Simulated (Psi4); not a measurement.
C₂H₅AlO₂, singlet, geometry from GFN2-xTB (such geometries of metal compounds can be far from the true shape).

Here is a job for Psi4.
```
memory 2 GB

molecule {
0 1
Al    0.52753011    0.16705693    1.92334490
H    -0.56636544    0.32922842    2.98020618
H     2.01928270    0.14215707    2.26127922
O     0.08220117    0.01827399    0.32857631
C    -0.28448597   -0.25146501   -0.93725703
C    -0.31925625    0.96922677   -1.81570220
O    -0.54655055   -1.36311059   -1.28735258
H    -0.61823370    0.69168644   -2.82200944
H     0.66744610    1.42780474   -1.83230714
H    -1.02277276    1.68950534   -1.40268677
}

set {
  basis cc-pv(d+d)z
  freeze_core true
}

energy('mp2')
print_variables()
```

Task: What number of basis functions does Psi4 1.11 with MP2/cc-pV(D+d)Z give?

Result: 104

Task: Predict the MP2 correlation energy from MP2/cc-pV(D+d)Z.

Result: -0.6930 Eh
